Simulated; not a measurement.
C2H4F2OSi, SMILES `F[SiH2]C1(F)CO1`, relaxed with RKS PBE0-D4/def2-TZVP in the Gaussian-basis code of the program from a PBE-D4/def2-SVP geometry. The force threshold is 0.005 eV/Å; the program also tests the step.

Total charge 0; spin multiplicity 1.

Start:

```xyz
10

F     1.814    0.498   -1.168
Si    0.187    0.668   -1.304
C    -0.556   -0.198    0.217
F    -1.899    0.088    0.366
C     0.192   -0.586    1.428
O    -0.219   -1.540    0.424
H    -0.150    2.127   -1.290
H    -0.277   -0.014   -2.554
H    -0.372   -0.636    2.378
H     1.280   -0.406    1.504
```

```json
{"step": "1", "energy (eV)": "-17489.1209", "largest force (eV/Å)": "1.046", "largest move (Å)": "0.000"}
{"step": "2", "energy (eV)": "-17489.1743", "largest force (eV/Å)": "0.622", "largest move (Å)": "0.022"}
{"step": "3", "energy (eV)": "-17489.1890", "largest force (eV/Å)": "0.057", "largest move (Å)": "0.021"}
{"step": "4", "energy (eV)": "-17489.1893", "largest force (eV/Å)": "0.018", "largest move (Å)": "0.007"}
{"step": "5", "energy (eV)": "-17489.1894", "largest force (eV/Å)": "0.005", "largest move (Å)": "0.003"}
{"step": "6", "energy (eV)": "-17489.1895", "largest force (eV/Å)": "0.013", "largest move (Å)": "0.012"}
{"step": "7", "energy (eV)": "-17489.1895", "largest force (eV/Å)": "0.006", "largest move (Å)": "0.008"}
{"step": "8", "energy (eV)": "-17489.1895", "largest force (eV/Å)": "0.003", "largest move (Å)": "0.002"}
```

End:

```xyz
10

F     1.776    0.481   -1.189
Si    0.193    0.659   -1.296
C    -0.539   -0.203    0.212
F    -1.874    0.061    0.357
C     0.187   -0.572    1.423
O    -0.204   -1.531    0.436
H    -0.130    2.103   -1.259
H    -0.285    0.015   -2.539
H    -0.381   -0.616    2.347
H     1.256   -0.397    1.508
```

Run time 21 s (4 threads of an Intel Xeon Platinum 8559C on a shared host); peak host memory 0.6 GiB.
